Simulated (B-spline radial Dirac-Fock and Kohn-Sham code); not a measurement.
Pa⁴⁺: non-radiative channels of the 2p3/2 vacancy

System: the Pa⁴⁺ ion, [Rn] 5f1.

Model: one-electron (LDA, Dirac) transition rates at Dirac-Fock energies. Program: a radial finite-basis atomic code. Kinetic energies are configuration averages from the vacuum level; the two-hole energies are estimated from single-hole states.

```
transition  kinetic energy (eV)  width (meV)  share (%)
   L3-M1M3               7053.9          138        3.0
   L3-M2M3               7402.3          237        5.2
   L3-M2M5               8130.4         92.7        2.0
   L3-M3M3               8236.3          268        5.9
   L3-M3M4               8800.1          304        6.7
   L3-M3M5               8973.9          391        8.6
   L3-M4M5               9526.9          829       18.3
   L3-M5M5               9697.8          519       11.4
   L3-M3N2              11221.7         56.6        1.2
   L3-M3N3              11444.5          111        2.4
   L3-M3N4              11702.9         68.3        1.5
   L3-M3N5              11744.3         86.0        1.9
   L3-M5N3              12180.4         69.0        1.5
   L3-M4N5              12313.2          131        2.9
   L3-M5N4              12439.3          160        3.5
   L3-M5N5              12481.7          189        4.2
```

The listed channels hold 80 % of the non-radiative rate. Summed by principal shells, of 4.53 eV in all: LMM 63.8 %, LMN 27.1 %, LMO 4.9 %, LNN 2.7 %, LNO 1.0 %, LMP 0.4 %.

Values without a named source are computed, but for edge energies of neutral atoms, which are taken from tables.
